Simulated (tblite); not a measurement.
Compound: C₅H₁₅NSi₂.
Cartesian coordinates in Å at the GFN2-xTB level; atoms count from 1:
```
atom  x, y, z in Å
C1    -2.360   -1.199    0.557
N2    -1.637   -0.227   -0.225
C3    -2.478    0.419   -1.198
Si4   -0.277    0.612    0.424
C5     0.909   -0.638    1.247
C6     2.335   -0.143    1.010
C7     2.609    0.108   -0.475
Si8    1.248    1.254   -1.179
H9    -1.680   -1.689    1.247
H10   -3.171   -0.738    1.134
H11   -2.799   -1.952   -0.104
H12   -2.936   -0.331   -1.849
H13   -1.880    1.095   -1.804
H14   -3.283    0.996   -0.725
H15   -0.633    1.626    1.451
H16    0.798   -1.628    0.799
H17    0.740   -0.752    2.317
H18    2.482    0.789    1.564
H19    3.055   -0.870    1.403
H20    3.612    0.516   -0.597
H21    2.595   -0.848   -1.002
H22    1.701    2.650   -1.105
H23    1.044    0.976   -2.607
```

Computed with GFN2-xTB (tblite): harmonic, unscaled wavenumbers at the GFN2-xTB geometry, gas phase. This tight-binding method is rough: wavenumbers can miss measured ones by several per cent, in bad cases by 10 to 20. Modes of hydrogen on silicon can be 10 to 20 % off. One conformer, not necessarily the lowest.

Harmonic wavenumbers (cm⁻¹): 51.5, 71.7, 106.4, 144.0, 184.7, 207.2, 248.5, 262.6, 278.7, 300.5, 365.9, 404.4, 437.7, 475.9, 533.9, 588.8, 642.0, 659.5, 680.2, 696.9, 733.2, 764.5, 808.7, 814.1, 952.9, 956.2, 1033.2, 1048.6, 1055.4, 1087.7, 1109.7, 1127.5, 1137.2, 1205.4, 1220.7, 1273.8, 1295.5, 1299.1, 1345.1, 1415.9, 1426.2, 1481.2, 1481.8, 1489.0, 1490.0, 1503.1, 1512.3, 1515.7, 2035.1, 2184.4, 2197.5, 2884.7, 2891.2, 2923.0, 2947.4, 2951.5, 2953.4, 2963.7, 2970.8, 2987.5, 2989.0, 3025.6, 3044.8.

A = 2307, B = 987.3, C = 770.0 MHz; mass 145.074 u (most abundant isotopes); point group C1, symmetry number 1.

Task: Zero-point energy?

Result: ½Σν̃ = 41437 cm⁻¹ = 495.70 kJ/mol.

Task: Entropy at 350 K, 1 bar (ideal gas, RRHO, classical rotation)?

Result: Translation 174.26, rotation 125.83, vibration 167.50: S = 467.6 J/(mol K).

Task: And Cp and H(350 K) − H(0)?

Result: Cp = 215.23 J/(mol K), of which vibrations give 181.97 (their classical limit is 63 R = 523.8); H(350 K) − H(0) = 43.33 kJ/mol without the zero-point energy, 31.69 from vibrations.

Task: What must be added to the electronic energy to get the Gibbs energy at 350 K and 1 bar?

Result: ZPE + [H(350 K) − H(0)] − T·S = 495.70 + 43.33 − 163.65 = 375.38 kJ/mol.

Task: How do the functions run with temperature in this model?

Result: 
| T (K) | S (J/(mol K)) | Cp (J/(mol K)) | H − H(0) (kJ/mol) | G − H(0) (kJ/mol) | ln q(vib) |
| --- | --- | --- | --- | --- | --- |
| 50 | 247.6 | 55.3 | 2.08 | -10.30 | 0.47 |
| 100 | 295.1 | 84.8 | 5.59 | -23.92 | 1.69 |
| 298.15 | 435.2 | 189.1 | 32.84 | -96.91 | 7.64 |
| 373.15 | 481.7 | 226.5 | 48.45 | -131.31 | 9.97 |
| 500 | 556.0 | 281.7 | 80.79 | -197.18 | 13.91 |
| 750 | 686.4 | 361.5 | 161.89 | -352.90 | 21.45 |
| 1000 | 798.2 | 414.8 | 259.36 | -538.82 | 28.51 |

q(vib) and H(0) count from the zero-point level.

Task: Which modes carry the vibrational entropy at 350 K?

Result: 51.5 cm⁻¹: 21.24; 71.7 cm⁻¹: 18.50; 106.4 cm⁻¹: 15.26; 144.0 cm⁻¹: 12.79; 184.7 cm⁻¹: 10.80; 207.2 cm⁻¹: 9.90 J/(mol K); the other 57 give 79.01 together.

Hindered rotation and anharmonicity are outside this model. Other conformers, if any are populated, would add a mixing term that is left out. The structure is chiral; the term R ln 2 for an equal mix with its mirror image is left out.

Time: 1.2 s. Hardware: one thread of an Arm Neoverse V1, shared host with 32 logical CPUs at a one-minute load of 17. The figure is for the frequency step alone.
